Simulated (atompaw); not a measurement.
## How hard is this Ge PAW (atompaw) potential?

germanium, PAW, made with atompaw 4.2.0.5 (PBE, scalar-relativistic). Core [Ne], reference 3s2 3p6 3d10 4s2 4p1.75 (charge +0.25). Waves: 3s (bound): rc 1.10 bohr; 4s (bound): rc 1.45 bohr; 3p (bound): rc 0.90 bohr; 4p (bound): rc 1.45 bohr; 3d (bound): rc 1.45 bohr; 3d channel at -1.5 Ry: rc 1.45 bohr. Local part: troulliermartins scheme with l = 3 at 0 Ry, radius 1.15 bohr. Core correction: smooth core density matched at 1.20 bohr. Augmentation charge: besselshape compensation charge, radius 1.35 bohr; PAW radius 1.45 bohr; waves and projectors: custom rrkj vanderbiltortho.

The pseudo-atom Hamiltonian at the reference potential is diagonalised in spherical Bessel functions j_l(qr) that vanish at 20 bohr, with q² up to the cutoff. All-electron valence levels (Ry): 3s -12.5339, 4s -1.0003, 3p -8.6480, 4p -0.4107, 3d -2.3042.

Task: How do the lowest levels (Ry) of each channel move with the cutoff, and are there ghosts?

Result:

```csv
cutoff (Ry),s #1,s #2,p #1,p #2,p #3,d #1,d #2,f #1,Σ f·Δε (mRy)
8,-2.2939,-0.5908,-0.4044,-0.0245,0.0753,-0.2631,0.0180,0.0713,91182.7
15,-8.8675,-0.9891,-0.4095,-0.0249,0.0748,-1.4175,0.0085,0.0713,65656.5
21,-11.6869,-0.9998,-0.4107,-0.0250,0.0746,-2.0036,0.0067,0.0713,54125.7
30,-12.3837,-0.9999,-2.9663,-0.4105,-0.0250,-2.2242,0.0058,0.0713,35192.7
45,-12.5297,-1.0003,-7.7354,-0.4106,-0.0250,-2.3001,0.0050,0.0713,5524.8
60,-12.5327,-1.0003,-8.4319,-0.4107,-0.0251,-2.3036,0.0045,0.0713,1305.6
80,-12.5334,-1.0004,-8.6266,-0.4107,-0.0251,-2.3041,0.0044,0.0713,130.9
100,-12.5338,-1.0004,-8.6458,-0.4107,-0.0251,-2.3042,0.0044,0.0713,14.0
140,-12.5339,-1.0004,-8.6467,-0.4107,-0.0251,-2.3042,0.0044,0.0713,7.5
200,-12.5339,-1.0004,-8.6478,-0.4107,-0.0251,-2.3043,0.0044,0.0713,1.0
260,-12.5339,-1.0004,-8.6479,-0.4107,-0.0251,-2.3043,0.0044,0.0713,0.4
400,-12.5339,-1.0004,-8.6479,-0.4107,-0.0251,-2.3043,0.0044,0.0713,0.0
```

Result: no extra level below or beside the all-electron valence levels (s, p, d, f tested); 10 mRy is reached at 140 Ry and 1 mRy at 200 Ry.

The atompaw run behind this took 5.4 s of wall time on one thread (processor not recorded).
